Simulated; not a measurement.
PBE against PBE0 for Ga(Me)Cl (SMILES [CH3][Ga][Cl]). Each level is taken at its own relaxed geometries (where no basis is named, def2-TZVP; DFT functionals carry a dispersion term only where D3 is named).

The structure compared is the lowest at PBE0 among those that both levels reach and that pass the checks made (modes over 15 cm⁻¹, clear bonding, no singlet with degenerate open orbitals and, where defined, T1 under 0.022 for singlets or 0.03 for open shells and <S²> within 0.1 of the pure value). Its geometry at PBE:

```xyz
6

Ga     0.9045    -0.5780     0.9195
C     -0.0225     0.5804    -0.4620
H     -0.9448     0.9554     0.0025
H     -0.2704    -0.0713    -1.3111
H      0.6205     1.4082    -0.7784
Cl    -0.2873    -2.2948     1.6295
```
Charge 0, spin multiplicity 2.

| quantity | PBE | r2SCAN | B3LYP (VWN5) | PBE0 |
|---|---|---|---|---|
| mean Cl–Ga bond of the doublet (Å) | 2.207 | 2.182 | 2.212 | (withheld) |
| mean C–Ga bond of the doublet (Å) | 2.027 | 2.002 | 2.034 | (withheld) |
| mean C–H bond of the doublet (Å) | 1.097 | 1.091 | 1.090 | (withheld) |
| highest mode of the doublet (cm⁻¹) | 3106 | 3168 | 3155 | (withheld) |
| harmonic zero-point energy of the doublet (kcal/mol) | 21.92 | 22.51 | 22.44 | (withheld) |

**Question.** Estimate the withheld PBE0 values from the levels shown.

**Answer.** 
- mean Cl–Ga bond of the doublet (Å), PBE0: 2.184
- mean C–Ga bond of the doublet (Å), PBE0: 2.002
- mean C–H bond of the doublet (Å), PBE0: 1.091
- highest mode of the doublet (cm⁻¹), PBE0: 3181
- harmonic zero-point energy of the doublet (kcal/mol), PBE0: 22.62

PBE − PBE0: mean Cl–Ga bond of the doublet (Å) +0.023; mean C–Ga bond of the doublet (Å) +0.025; mean C–H bond of the doublet (Å) +0.007; highest mode of the doublet (cm⁻¹) -75; harmonic zero-point energy of the doublet (kcal/mol) -0.70.

Open shells are unrestricted. Only some starts were tried; other isomers or loose complexes may lie lower. Multiplicity 4 is left out (borderline bonding at PBE0). Modes are matched by rank, not by symmetry. The multiplicity alone is fixed; the levels may sit in different spatial states. 

PBE0 is itself an approximate functional, so these are differences between two approximations. Differences are taken before rounding.
Like structures have the same bonds, angles within 12° and torsions within 30°; open shells and d-metal species must also agree within 0.045 Å and 12 % in the top mode, and such a diatomic may not be both longer by over 0.015 Å and stiffer by over 3 % at one level, to screen out the grossest mismatches of electronic state.
Bonds are judged by distance (1.2 times the sum of covalent radii, 1.32 for bridging hydrogen, 1.5 where pieces are held stiffly; atoms across a flat four-ring of two O, N, S or halogen bridges, and doubly bridged s-block atoms, are not joined).
